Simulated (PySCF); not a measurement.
A series of substituents X on one scaffold: cyclopropyl-X. Gas-phase values, no solvent. One relaxed conformer stands for each flexible species; it need not be the lowest. Strings in code marks are SMILES.

The HOMO–LUMO gap from two functionals at the same geometries (B3LYP-D3(BJ)/def2-TZVP), both in PySCF: PBE-D3(BJ)/def2-TZVP and M06-2X/def2-TZVP. 

```tsv
species	M06-2X/def2-TZVP (eV)
X = methoxy	10.81
X = amino (`C1(N)CC1`)	10.24
X = silyl	10.99
X = methylthio	9.16
X = vinyl	9.31
X = methylamino (`C1C(NC)C1` (C–N–C–C torsion 157°))	9.90
X = thioformyl	6.49
X = AlH2 (`[AlH2][CH]1CC1`)	8.05
```

### Question
What does PBE-D3(BJ)/def2-TZVP give for each?

### Answer

- X = methoxy: 6.42
- X = amino (`C1(N)CC1`): 5.92
- X = silyl: 7.12
- X = methylthio: 5.03
- X = vinyl: 5.17
- X = methylamino (`C1C(NC)C1` (C–N–C–C torsion 157°)): 5.64
- X = thioformyl: 2.23
- X = AlH2 (`[AlH2][CH]1CC1`): 4.40
Over these rows, drawn at random from the members with no instability flagged (it was tested for open shells, ions and some series alone), PBE minus M06-2X: mean -4.13 eV, from -4.39 eV to -3.65 eV.
